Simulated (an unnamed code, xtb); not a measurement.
**Two structures of GaH3Si2**

We compare I, a singlet given by its coordinates, with II, a triplet given by its coordinates. Both are isolated molecules in the gas phase, relaxed with B3LYP-D3(BJ)/def2-SVP.

I (Å):

```xyz
6

Ga    0.2361    0.4058    0.4835
Si   -1.6174    2.4095   -1.6845
Si   -1.5869    0.2513   -1.3057
H    -0.3474    3.1545   -1.9411
H    -2.7785    3.3219   -1.9061
H    -3.0282   -0.0477   -0.9680
```

Close contacts (Å): Ga1–Si3 2.56, Si2–Si3 2.19, Si2–H4 1.49, Si2–H5 1.49, Si3–H6 1.51.

II (Å):

```yaml
atoms:
  - { symbol: Ga, position_ang: [-1.1156, 1.1810, 0.7599] }
  - { symbol: Si, position_ang: [-1.3184, 2.2961, -1.6754] }
  - { symbol: Si, position_ang: [-1.3982, -0.0895, -1.3934] }
  - { symbol: H, position_ang: [-0.0421, 2.8958, -2.1715] }
  - { symbol: H, position_ang: [-2.4676, 3.0884, -2.2156] }
  - { symbol: H, position_ang: [-2.7349, 0.1478, -0.6217] }
```

Close contacts (Å): Ga1–Si2 2.69, Ga1–Si3 2.52, Si2–Si3 2.40, Si2–H4 1.49, Si2–H5 1.50, Si3–H6 1.56.

**Question.** Estimate E(II) − E(I) at the level CCSD(T)/def2-TZVP.

**Answer.** Calculated at CCSD(T)/def2-TZVP: E(II) − E(I) = +52.2 kJ/mol, so structure I lies lower.

The same difference at several levels:

```
                level               geometry  E(II) − E(I) (kJ/mol)  departure from the last row (kJ/mol)  job, with rough time for the two
            HF/STO-3G               GFN2-xTB                  −556.2                                −608.5                single point, 40 s
   r2SCAN-D4/def2-SVP               GFN2-xTB                   +61.3                                  +9.0                single point, 16 s
B3LYP-D3(BJ)/def2-SVP  B3LYP-D3(BJ)/def2-SVP                   +61.9                                  +9.7             optimisation, 4.8 min
         HF/def2-TZVP  B3LYP-D3(BJ)/def2-SVP                   +12.4                                 −39.8           part of the CCSD(T) run
        MP2/def2-TZVP  B3LYP-D3(BJ)/def2-SVP                   +52.7                                  +0.5           part of the CCSD(T) run
    CCSD(T)/def2-TZVP  B3LYP-D3(BJ)/def2-SVP                   +52.2                                                     single point, 5 min
```

HF/STO-3G puts the two in the other order. The largest departure from CCSD(T)/def2-TZVP is that of HF/STO-3G, 608.5 kJ/mol. The triplet state of II needn't be its ground state.

With harmonic frequencies from B3LYP-D3(BJ)/def2-SVP (ideal gas, rigid rotor, one conformer each, 298.15 K, 1 atm): the zero-point term adds −2.7 kJ/mol; ΔH is +49.4 and ΔG +49.9 kJ/mol.

Open shells are spin-unrestricted, with notable spin contamination under HF/STO-3G. The correlated steps freeze 19 core orbitals; the filled d shell of Ga is correlated, in a basis made for valence electrons. ΔG holds the spin degeneracy. Codes used: unnamed code, xtb 6.7.1; the last row on 1 thread of AMD EPYC (Zen 3) on a shared host.

Wall time of the runs with 6 atoms in the input: unnamed code (10 runs), 5.1 s to 4.2 min each. They ran on one thread of AMD EPYC (Zen 3). Each time covers all that its run computed. The machines were shared, and the unnamed code was a development build.
